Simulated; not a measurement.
## Ligand exchange: SnBr2 + C5H12 → Sn(CH3)Br + C4H9Br

Species: SnBr2 `[Br][Sn][Br]`, singlet; C5H12 (pentane) `CCCCC`, singlet; Sn(CH3)Br, singlet; C4H9Br (1-bromobutane) `CCCCBr`, singlet. The partners trade Br for CH3: Sn–Br and C–CH3 bonds give way to Sn–CH3 and C–Br.

Shapes, held fixed at every level: PBE0-D4/def2-TZVP. Flexible molecules stand in one conformer, not always the lowest. Programs: an electronic-structure code. Electronic energies: no zero-point or thermal term.

```
               level                    kind  ΔE (kJ/mol)  less CCSD(T)/def2-TZVPP
       HF/def2-TZVPP            Hartree–Fock       +187.0                    +21.5
    SPW92/def2-TZVPP                     LDA       +178.3                    +12.8
r2SCAN-D4/def2-TZVPP                meta-GGA       +180.7                    +15.2
  wB97M-V/def2-TZVPP  range-separated hybrid       +173.9                     +8.4
  wB97X-V/def2-TZVPP  range-separated hybrid       +174.7                     +9.2
    CCSD(T)/def2-SVP   coupled cluster or CI       +190.6                    +25.1
       CCSD/def2-SVP   coupled cluster or CI       +191.6                    +26.1
  CCSD(T)/def2-TZVPP   coupled cluster or CI       +165.5                      0.0
```

The highest level, CCSD(T)/def2-TZVPP, gives ΔE = +165.5 kJ/mol; the levels span +165.5 to +191.6. The column of differences is taken from that level and isn't an error. No measured value is set beside it here. For atoms past krypton def2 sets carry core potentials with scalar relativity. Relativity is left out for Br. Outer-core shells of Br, Sn are correlated in most correlated rows, in sets that cover them unevenly. CCSD(T)/def2-TZVPP lies outside the range of all other levels here, so it shouldn't be taken on trust.

Time and hardware: 27 timed runs behind this (inputs of 3 to 17 atoms) needed 0.75 s to 4.1 min of wall time each (median 6.5 s), on 2 to 4 threads of AMD EPYC 7R13 or Arm Neoverse V1 (where recorded), plus one NVIDIA H100 GPU for 13 of the runs. Some hosts and some GPUs were shared, so the times are rough. The program was a development build.
